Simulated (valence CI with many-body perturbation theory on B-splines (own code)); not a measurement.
Results of a calculation; reference values are marked as such.
# Hyperfine factors and g values of Lv LXVII

Level of theory: configuration interaction combined with many-body perturbation theory (CI+MBPT): four valence electrons over a frozen Dirac-Fock core [Kr] 4d10, radial functions for each j: 7 s, 7 p, 7 d, 7 f, 4 g, 2 h, with the one-electron correlation potential Σ1, the two-electron term Σ2, the three-electron term Σ3, Breit, model QED; selected CI, second order for the rest, scaled by the run's own slope (own B-spline code, finite nucleus).

The last digits are not significant, and no measured levels were compared; by estimate large intervals hold to a few tenths of a per cent, small ones and those within an open d or f shell to about a per cent. The list stops below the first excitations out of the core. The start configuration was taken from a lighter ion of the sequence.

A/g_I is the dipole constant over the nuclear g factor μ/I (μ in nuclear magnetons, uniformly magnetised nucleus), B/Q the quadrupole constant per barn. Both hold the static response of the core; the bare values leave it out. Large factors of s and p1/2 electrons are usually good to 5 to 10 %; those of open d and f shells near neutrality can be off by tens of per cent, and small factors of p3/2, d and f electrons come from cancelling terms and can be off by a factor of two or in sign, in half-filled shells by more. B is blank for J = 1/2, where it vanishes, and for nearly pure S terms. Energies count from the lowest level. Levels with J = 0 are left out.

Levels are named by their leading jj configuration (3d3/2^4 stands for four electrons in 3d with j = 3/2), which in mixed levels can hold well under half, so a name can repeat and another be missing. Letters in brackets count levels of one name in rising energy.

```
                    Level  E (cm⁻¹)      g  A/g_I (MHz)  A/g_I bare  B/Q (MHz/b)  B/Q bare
            (4f5/2^4) J=4         0  0.803        34300       33800       -29700    -26500
            (4f5/2^4) J=2     62140  0.845        33200       33400        23600     21000
  (4f5/2^3 4f7/2) J=5 [a]    387740  0.950        26100       26700       -20600    -18400
  (4f5/2^3 4f7/2) J=4 [a]    421280  0.935        27700       28400       -25800    -22600
  (4f5/2^3 4f7/2) J=1 [a]    439320  0.289        65200       61900         5330      4620
  (4f5/2^3 4f7/2) J=6 [a]    446220  0.956        26200       26900          752       422
      (4f5/2^3 4f7/2) J=7    451490  0.969        25700       26600        20700     17800
      (4f5/2^3 4f7/2) J=8    455020  0.980        25300       26300        41300     35500
  (4f5/2^3 4f7/2) J=3 [a]    455640  0.926        28400       29100       -26200    -22900
  (4f5/2^3 4f7/2) J=2 [a]    460530  0.789        35800       35400       -11000     -9360
  (4f5/2^3 4f7/2) J=3 [b]    469810  1.074        19300       20700        29400     25800
  (4f5/2^3 4f7/2) J=2 [b]    487350  1.250        10200       13000       -12200    -11400
  (4f5/2^3 4f7/2) J=5 [b]    509740  1.029        22200       23500         7190      5480
  (4f5/2^3 4f7/2) J=4 [b]    547670  1.088        18800       20500        35900     31000
  (4f5/2^3 4f7/2) J=1 [b]    580440  1.489        -6060       -2430         9400      8110
  (4f5/2^3 4f7/2) J=6 [b]    611510  1.024        22700       24100        43000     37100
  (4f5/2^3 4f7/2) J=4 [c]    615350  1.045        21400       22800        15100     13100
  (4f5/2^3 4f7/2) J=3 [c]    652160  1.103        17700       19400         7800      6520
  (4f5/2^3 4f7/2) J=5 [c]    653500  1.056        21300       22900        68800     60400
  (4f5/2^3 4f7/2) J=2 [c]    655240  1.201        11400       13500        32100     28300
(4f5/2^2 4f7/2^2) J=6 [a]    806970  1.025        21600       22600       -11900    -10700
(4f5/2^2 4f7/2^2) J=7 [a]    841550  1.039        21400       22700         4260      3330
(4f5/2^2 4f7/2^2) J=8 [a]    853510  1.046        21300       22600        20700     17400
(4f5/2^2 4f7/2^2) J=5 [a]    862800  1.080        18600       20000       -10900    -10100
(4f5/2^2 4f7/2^2) J=4 [a]    862980  0.990        24700       25700       -25000    -21600
(4f5/2^2 4f7/2^2) J=2 [a]    873810  0.979        24800       25700         3850      3080
(4f5/2^2 4f7/2^2) J=3 [a]    878630  0.963        25600       26300       -18800    -16500
    (4f5/2^2 4f7/2^2) J=9    891450  1.025        22300       23500        57700     50300
(4f5/2^2 4f7/2^2) J=1 [a]    891500  0.997        24300       25500        -3470     -3190
(4f5/2^2 4f7/2^2) J=2 [b]    893920  1.325         4220        7060         4560      3980
(4f5/2^2 4f7/2^2) J=8 [b]    899710  1.006        23300       24300        30800     27300
(4f5/2^2 4f7/2^2) J=4 [b]    905930  1.202        11400       13500         9170      7290
(4f5/2^2 4f7/2^2) J=6 [b]    916390  1.019        22700       23800        -17.5     -24.7
(4f5/2^2 4f7/2^2) J=4 [c]    919150  1.099        16800       18100        19400     17000
(4f5/2^2 4f7/2^2) J=5 [b]    919250  1.020        23100       24400        -7230     -6340
(4f5/2^2 4f7/2^2) J=2 [c]    920730  0.719        40800       40300         1980      2210
(4f5/2^2 4f7/2^2) J=7 [b]    929100  1.023        22800       24100        19100     16700
(4f5/2^2 4f7/2^2) J=3 [b]    929640  1.161        13500       15200        13600     11900
```

Cost: the run behind this took 86 s of wall time on one thread of Intel Xeon at 2.3 GHz. The host was shared with other jobs.
